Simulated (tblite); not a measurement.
Species: C₈H₁₁BGe.
Numbering: `[BH2:1][GeH2:2][C@H:3]1[CH2:4][C:5](=[CH2:6])/[C:7]1=[CH:8]/[C:9]#[CH:10]` (hydrogens: H11, H12 on B1; H13, H14 on Ge2; H15 on C3; H16, H17 on C4; H18, H19 on C6; H20 on C8; H21 on C10)

Computed with GFN2-xTB (tblite), gas phase: L-BFGS steps from a force-field or distance-geometry start until the largest atomic force falls under 0.01 eV/Å.

Step 54: E = -700.0992 eV
```
atom  x, y, z in Å  |  force x, y, z in eV/Å
B1      3.1059   -0.2727   -0.2640   -0.010   0.010  -0.003
Ge2     1.4882   -1.3545    0.2252    0.012  -0.021  -0.035
C3      0.1242   -0.1169    1.0283   -0.051  -0.033  -0.024
C4      0.5424    1.3732    1.0226    0.014  -0.002  -0.006
C5     -0.4905    1.6077   -0.0503   -0.007   0.031   0.009
C6     -0.8055    2.6420   -0.8162   -0.024   0.016   0.010
C7     -0.9697    0.2390    0.0699   -0.005   0.036  -0.035
C8     -2.0137   -0.4291   -0.4371    0.003   0.007  -0.002
C9     -2.2929   -1.7610   -0.0944   -0.046   0.010  -0.006
C10    -2.5748   -2.8886    0.2148    0.011  -0.002   0.007
H11     3.9442   -0.0537    0.5186    0.000  -0.011  -0.015
H12     3.1928    0.2247   -1.3163    0.013  -0.001   0.005
H13     1.7002   -2.4711    1.2162   -0.019  -0.001   0.018
H14     0.7720   -2.0434   -0.9055    0.021  -0.028   0.021
H15    -0.2252   -0.5076    1.9832    0.012   0.004   0.045
H16     0.3280    1.9037    1.9509   -0.002   0.007   0.005
H17     1.5734    1.5758    0.7274    0.040   0.028   0.005
H18    -1.5983    2.5810   -1.5425    0.013   0.004  -0.022
H19    -0.2873    3.5839   -0.7422   -0.004  -0.015   0.014
H20    -2.7003    0.0545   -1.1216    0.010  -0.012   0.018
H21    -2.8221   -3.8701    0.4874    0.019  -0.028  -0.009
```

Step 55: E = -700.0998 eV
```
atom  x, y, z in Å  |  force x, y, z in eV/Å
B1      3.1044   -0.2798   -0.2648    0.001   0.021  -0.004
Ge2     1.4860   -1.3565    0.2285   -0.001  -0.001  -0.052
C3      0.1221   -0.1151    1.0261   -0.052  -0.021  -0.009
C4      0.5402    1.3752    1.0222    0.025  -0.005  -0.005
C5     -0.4916    1.6107   -0.0509   -0.009   0.022   0.010
C6     -0.8059    2.6463   -0.8145   -0.022   0.020   0.005
C7     -0.9705    0.2421    0.0665   -0.017   0.018  -0.025
C8     -2.0150   -0.4272   -0.4378    0.008  -0.006  -0.003
C9     -2.2868   -1.7609   -0.0944   -0.059   0.007  -0.013
C10    -2.5638   -2.8904    0.2129    0.010   0.000   0.007
H11     3.9488   -0.0648    0.5128   -0.006  -0.014  -0.018
H12     3.1856    0.2212   -1.3161    0.016   0.000   0.004
H13     1.6951   -2.4686    1.2212   -0.014  -0.025   0.043
H14     0.7695   -2.0487   -0.8995    0.020  -0.026   0.017
H15    -0.2299   -0.5044    1.9806    0.009  -0.002   0.046
H16     0.3270    1.9083    1.9494   -0.005  -0.010   0.007
H17     1.5712    1.5760    0.7273    0.054   0.035  -0.002
H18    -1.5979    2.5875   -1.5413    0.005   0.006  -0.030
H19    -0.2855    3.5861   -0.7373   -0.003   0.006   0.009
H20    -2.7050    0.0538   -1.1209    0.016  -0.016   0.024
H21    -2.8068   -3.8739    0.4844    0.025  -0.011  -0.012
```

Step 56: E = -700.1006 eV
```
atom  x, y, z in Å  |  force x, y, z in eV/Å
B1      3.1021   -0.2881   -0.2662    0.012   0.028  -0.006
Ge2     1.4826   -1.3589    0.2315   -0.017   0.018  -0.045
C3      0.1187   -0.1129    1.0241   -0.031   0.003   0.013
C4      0.5381    1.3778    1.0219    0.031  -0.007  -0.004
C5     -0.4931    1.6147   -0.0511   -0.006   0.007   0.006
C6     -0.8070    2.6518   -0.8122   -0.015   0.021  -0.002
C7     -0.9714    0.2462    0.0626   -0.027  -0.006   0.000
C8     -2.0156   -0.4255   -0.4392    0.010  -0.019  -0.004
C9     -2.2802   -1.7608   -0.0947   -0.066   0.001  -0.017
C10    -2.5500   -2.8927    0.2110    0.009   0.002   0.006
H11     3.9540   -0.0794    0.5050   -0.011  -0.016  -0.018
H12     3.1766    0.2170   -1.3158    0.018   0.003  -0.001
H13     1.6878   -2.4665    1.2278   -0.009  -0.040   0.060
H14     0.7657   -2.0550   -0.8925    0.014  -0.027   0.005
H15    -0.2351   -0.5007    1.9790    0.006  -0.003   0.032
H16     0.3256    1.9144    1.9478   -0.006  -0.034   0.006
H17     1.5696    1.5774    0.7275    0.052   0.035  -0.006
H18    -1.5973    2.5951   -1.5405   -0.004   0.010  -0.035
H19    -0.2841    3.5892   -0.7314   -0.003   0.031   0.004
H20    -2.7088    0.0523   -1.1211    0.013  -0.015   0.019
H21    -2.7875   -3.8784    0.4809    0.030   0.008  -0.015
```

Step 57: E = -700.1014 eV
```
atom  x, y, z in Å  |  force x, y, z in eV/Å
B1      3.0991   -0.2965   -0.2680    0.017   0.027  -0.008
Ge2     1.4782   -1.3611    0.2342   -0.027   0.026  -0.013
C3      0.1144   -0.1105    1.0229    0.004   0.026   0.031
C4      0.5366    1.3806    1.0217    0.027  -0.005  -0.006
C5     -0.4947    1.6191   -0.0511   -0.001  -0.008  -0.003
C6     -0.8087    2.6579   -0.8095   -0.003   0.017  -0.009
C7     -0.9727    0.2505    0.0591   -0.029  -0.025   0.033
C8     -2.0155   -0.4242   -0.4412    0.006  -0.024  -0.003
C9     -2.2741   -1.7607   -0.0958   -0.062  -0.006  -0.018
C10    -2.5348   -2.8950    0.2091    0.007   0.004   0.004
H11     3.9592   -0.0962    0.4960   -0.012  -0.015  -0.014
H12     3.1670    0.2125   -1.3157    0.021   0.009  -0.010
H13     1.6793   -2.4650    1.2356   -0.006  -0.037   0.060
H14     0.7611   -2.0611   -0.8856    0.004  -0.032  -0.011
H15    -0.2401   -0.4965    1.9789    0.004  -0.001   0.010
H16     0.3243    1.9205    1.9462   -0.002  -0.057   0.004
H17     1.5690    1.5796    0.7280    0.033   0.027  -0.007
H18    -1.5966    2.6028   -1.5402   -0.008   0.014  -0.031
H19    -0.2832    3.5932   -0.7252   -0.007   0.049  -0.001
H20    -2.7110    0.0501   -1.1223    0.003  -0.007   0.006
H21    -2.7659   -3.8830    0.4773    0.031   0.019  -0.015
```

Q: Estimate the geometry and energy of step 58. (The exact step hangs on the optimiser's Hessian estimate; all steps are aligned on step 57, rigid shifts and turns removed.)

A: E = -700.1022 eV, largest force 0.071 eV/Å
```
atom  x, y, z in Å  |  force x, y, z in eV/Å
B1      3.0957   -0.3045   -0.2700    0.014   0.016  -0.010
Ge2     1.4727   -1.3628    0.2368   -0.026   0.018   0.031
C3      0.1100   -0.1075    1.0226    0.037   0.038   0.039
C4      0.5356    1.3834    1.0214    0.015   0.000  -0.011
C5     -0.4963    1.6234   -0.0510    0.004  -0.018  -0.014
C6     -0.8105    2.6643   -0.8067    0.010   0.008  -0.014
C7     -0.9745    0.2545    0.0565   -0.023  -0.030   0.060
C8     -2.0151   -0.4236   -0.4437    0.000  -0.017   0.000
C9     -2.2691   -1.7606   -0.0976   -0.049  -0.012  -0.017
C10    -2.5189   -2.8974    0.2073    0.005   0.007   0.001
H11     3.9644   -0.1142    0.4863   -0.008  -0.011  -0.006
H12     3.1575    0.2078   -1.3160    0.023   0.017  -0.020
H13     1.6705   -2.4639    1.2446   -0.006  -0.019   0.042
H14     0.7561   -2.0670   -0.8793   -0.005  -0.035  -0.023
H15    -0.2450   -0.4916    1.9797    0.002   0.003  -0.010
H16     0.3230    1.9256    1.9449    0.003  -0.071   0.004
H17     1.5691    1.5822    0.7284    0.005   0.014  -0.006
H18    -1.5962    2.6107   -1.5403   -0.006   0.020  -0.019
H19    -0.2825    3.5980   -0.7190   -0.016   0.051  -0.007
H20    -2.7122    0.0475   -1.1245   -0.007   0.003  -0.009
H21    -2.7431   -3.8874    0.4738    0.027   0.018  -0.012
```

The energy changes by -0.0008 eV. The first-order estimate −F·Δx gives -0.0011 eV and the mean of the old and new forces, exact on a quadratic surface, -0.0008 eV. The step makes an angle of 82° with the force vector and moves no atom by more than 0.023 Å.

The cost below is that of the whole relaxation. On an Arm Neoverse N1 with one thread, shared host with 64 logical CPUs at a one-minute load of 60, this took 4.2 s.
